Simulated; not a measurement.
Correlation energies from several functionals, in hartree. Species: Pu33+ [Kr] 4d10 4f14 5s1; Tl77+ [He] 2s2; Kr [Kr]; H 1s1. Method: non-relativistic Kohn-Sham, PBE, spin-polarised, spherical densities, point nucleus; computed with a radial shooting solver on a logarithmic mesh with Libxc functionals. Every spin shell is full or empty, so the densities are truly spherical. Functionals are evaluated on that one density, not self-consistently.

functional    Pu33+      Tl77+       Kr           H
PW92        -7.4760   -0.58030  -3.2686   -0.021956
PBE         -4.1263   -0.11313  -1.7639  -0.0057073
PBEsol      -4.6281   -0.14411  -2.0139  -0.0076592
P86         -4.7897   -0.46343  -2.0059  -0.0023858
AM05        -7.0647   -0.50926  -3.0206   -0.019181
OP (B88)    -3.5369   -0.17530  -1.6891           0
TPSS        -4.1262   -0.11557  -1.7674           0
SCAN        -4.1303   -0.12405  -1.7592           0
B95         -5.4675   -0.25297  -2.1117           0
Tao-Mo      -4.0450  -0.091921  -1.6852           0

Run times: 4 timed runs behind this took 0.07 to 0.24 s of wall time each, on one thread (processor not recorded).
